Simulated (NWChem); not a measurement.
|  | SMILES | formula | geometry optimised at |
|---|---|---|---|
| A | [SiH2]1OCO1 | CH4O2Si | B3LYP/6-31G* (spherical d) |
| B | B(F)OC(C)=O | C2H4BFO2 | B3LYP/6-31G* (spherical d) |
| C | O=CO[SiH3] | CH4O2Si | B3LYP/6-31G* (spherical d) |
| D | [SiH2](C=O)O | CH4O2Si | B3LYP/6-31G* (spherical d) |

Task: Rank by dipole moment, lowest first, as NWChem gives it at BLYP/def2-TZVP. Flexible species stand in one conformer each, which need not be the lowest.

Result: A (0.36 D), C (1.52 D), D (1.89 D), B (2.75 D)
